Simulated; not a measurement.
Gas-phase electronic energies from the program, PBE0-D4/def2-TZVP geometries. CBS: MP2 limit from def2 TZ/QZ plus the TZ coupled-cluster correction, frozen cores. Functionals use def2-TZVPP. B3LYP here is the variant with VWN-RPA as its local correlation; programs differ in this. One conformer a species, not always the lowest.

Reaction (redistribution): `CBNC[SiH3]` + `F[SiH2][SiH]1C[SiH2]1` → `CB[SiH]1C[SiH2]1` + `F[SiH2]NC[SiH3]`

`CBNC[SiH3]`:

Z-matrix (Å, degrees):
```
C
B 1 1.568
H 1 1.095 2 110.5
H 1 1.096 2 110.4 3 -116.4
H 1 1.094 2 114.3 3 121.9
N 2 1.391 1 121.7 3 -122.0
H 2 1.203 1 121.4 3 57.9
C 6 1.451 2 127.1 1 -178.3
H 6 1.010 2 119.0 1 -0.9
Si 8 1.890 6 112.0 2 114.0
H 8 1.093 6 108.3 2 -6.1
H 8 1.097 6 111.1 2 -122.7
H 10 1.486 8 110.0 6 -63.7
H 10 1.489 8 109.1 6 55.3
H 10 1.489 8 110.7 6 175.0
```

`F[SiH2][SiH]1C[SiH2]1`:

```xyz
12

F     0.890    0.238   -3.139
Si    1.302   -0.325   -1.692
Si   -0.519   -0.654   -0.302
C    -1.184    0.893    0.598
Si   -0.210   -0.105    1.867
H     2.053   -1.588   -1.907
H     2.187    0.683   -1.052
H    -1.537   -1.667   -0.674
H    -2.263    0.930    0.733
H    -0.789    1.858    0.288
H     1.068    0.479    2.334
H    -0.998   -0.741    2.948
```

`CB[SiH]1C[SiH2]1`:

```xyz
14

C     1.492   -1.742   -0.089
B     0.121   -0.984    0.129
Si   -0.718    0.103   -1.247
C    -1.676    1.419   -0.297
Si   -0.184    1.132    0.831
H     2.080   -1.742    0.835
H     2.121   -1.320   -0.876
H     1.313   -2.794   -0.333
H    -0.643   -1.386    0.974
H     0.142    0.800   -2.258
H    -1.784    2.394   -0.764
H    -2.608    1.081    0.151
H    -0.505    0.851    2.247
H     0.850    2.187    0.697
```

`F[SiH2]NC[SiH3]`:

Z-matrix (Å, degrees):
```
Si
N 1 1.696
F 1 1.605 2 114.7
H 1 1.480 2 107.2 3 118.0
H 1 1.480 2 109.2 3 -117.8
C 2 1.453 1 128.2 3 72.8
H 2 1.009 1 116.6 3 -88.2
Si 6 1.891 2 116.9 1 27.4
H 6 1.098 2 109.8 1 146.9
H 6 1.100 2 112.0 1 -95.7
H 8 1.486 6 111.7 2 -63.2
H 8 1.485 6 111.6 2 59.4
H 8 1.487 6 105.9 2 178.3
```

```csv
level,ΔE (kcal/mol),difference from CCSD(T)/CBS
r2SCAN-D4,12.3,-0.1
PBE0-D4,12.9,0.5
B3LYP-D4,14.7,2.3
ωB97X-V,15.4,3.0
PBE,13.3,0.9
r2SCAN,12.6,0.2
SCS-MP2/def2-TZVPP,12.6,0.2
CCSD(T)/def2-TZVPP,12.8,0.4
HF/def2-QZVPP,24.8,12.4
CCSD/CBS(def2),14.4,2.0
CCSD(T)/CBS,12.4,0
```

Largest T1 diagnostic among the species: 0.013.

The D4 term adds −2.4 kcal/mol with B3LYP and −1.2 kcal/mol with PBE0; it sums over pairs of atoms, weighted by their polarisabilities, and B3LYP, whose exchange is more repulsive, gets the larger term. In def2-TZVPP, CCSD(T) changes the Hartree–Fock value by −12.2 kcal/mol (the triples alone add −2.0 kcal/mol) and MP2 changes it by −14.9 kcal/mol. From PBE to PBE0 (25 % exact exchange), in def2-TZVPP and without D4, ΔE moves by +0.8 kcal/mol.

CCSD(T)/CBS has its own doubt, a few kJ/mol and more with outer-core shells, so smaller differences from it don't rank the levels.

Wall-clock times of runs on species here (12 to 15 atoms): PBE0-D4/def2-TZVPP single point (4 runs), 2.2 to 4.3 s each; r2SCAN-D4/def2-TZVPP single point (4 runs), 3 to 7 s each; B3LYP-D4/def2-TZVPP single point (4 runs), 3.4 to 7 s each; MP2/def2-QZVPP single point (4 runs), 23 to 40 s each; PBE0-D4/def2-TZVP relaxation (4 runs), 19 to 44 s each; CCSD(T)/def2-TZVPP single point (4 runs), 86 s to 14 min each. They ran on 4 threads of various AMD EPYC, Arm Neoverse and Intel Xeon processors. The hosts were shared, so the times are rough. The program was a development build.
